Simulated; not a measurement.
Reaction (homolysis of the C–Si bond): `N[SiH](Br)CF` → `[CH2]F`• + `N[SiH]Br`•

Calculated with an electronic-structure code (gas phase, PBE0-D4/def2-TZVP geometries, no zero-point term in ΔE). CCSD(T)/CBS adds triple-zeta CCSD(T) − MP2 to the extrapolated MP2 energy (def2 sets, frozen cores). This one scheme is used for every species. Functionals use def2-TZVPP. B3LYP here is the variant with VWN-RPA as its local correlation; programs differ in this. No spin–orbit coupling; open shells (•) take unrestricted orbitals. For Br outer-core shells are correlated without core-valence functions, which leaves a few kJ/mol of doubt a bond. Scalar relativity is left out up to krypton. Each species was taken in one conformer, which may not be the lowest.

`N[SiH](Br)CF`:

```xyz
10

N    -1.463    0.612   -0.288
Si   -0.035   -0.225   -0.672
Br   -0.263   -2.445   -0.876
C     1.180    0.101    0.736
F     0.524   -0.060    1.955
H    -2.228    0.653   -0.941
H    -1.796    0.573    0.664
H     0.495    0.236   -1.975
H     1.552    1.131    0.685
H     2.035   -0.579    0.712
```

`[CH2]F`•:

Cartesian coordinates in Å:
```
C -0.035 -0.134 -0.046
F 0.854 0.366 0.808
H 0.230 -0.040 -1.091
H -1.049 -0.192 0.328
```

`N[SiH]Br`•:

Z-matrix (Å, degrees):
```
N
Si 1 1.704
H 1 1.006 2 123.3
H 1 1.007 2 121.6 3 162.3
Br 2 2.242 1 110.7 3 59.2
H 2 1.492 1 105.7 3 176.9
```

CCSD(T)/CBS gives +372.2 kJ/mol.

Task: Another level gave +331.0 kJ/mol. Which?
A. SCS-MP2/def2-TZVPP
B. B3LYP/def2-TZVPP
C. PBE-D4/def2-TZVPP
D. PBE0-D4/def2-TZVPP

Result: B. B3LYP 331.0, PBE-D4 344.8, SCS-MP2/def2-TZVPP 373.7, PBE0-D4 349.2 kJ/mol.

Largest T1 diagnostic among the species: 0.015.

From PBE to PBE0 (25 % exact exchange), in def2-TZVPP and without D4, ΔE moves by +5.5 kJ/mol. The D4 term adds +13.5 kJ/mol with B3LYP and +7.5 kJ/mol with PBE0; it sums over pairs of atoms, weighted by their polarisabilities, and B3LYP, whose exchange is more repulsive, gets the larger term. In def2-TZVPP, CCSD(T) changes the Hartree–Fock value by +99.3 kJ/mol (the triples alone add +6.8 kJ/mol) and MP2 changes it by +111.6 kJ/mol; breaking electron pairs costs correlation energy, which Hartree–Fock lacks.

CCSD(T)/CBS has its own doubt, a few kJ/mol and more with outer-core shells, so smaller differences from it don't rank the levels.

Wall times of runs on species here (4 to 10 atoms): PBE-D4/def2-TZVPP single point (3 runs), 0.9 to 2.5 s each on 2 to 4 threads; PBE0-D4/def2-TZVPP single point (3 runs), 0.75 to 3.6 s each on 2 to 4 threads; CCSD(T)/def2-TZVPP single point (3 runs), 2.9 s to 4 min each on 2 to 4 threads, plus one NVIDIA H100 GPU for one of the runs; PBE0-D4/def2-TZVP relaxation (3 runs), 4.9 to 46 s each on 2 to 4 threads; PBE0-D4/def2-TZVP vibrational analysis (2 runs), 8 to 83 s each on 2 threads. The processor was Arm Neoverse V2 (where recorded). Some hosts and some GPUs were shared, so the times are rough. The program was a development build.
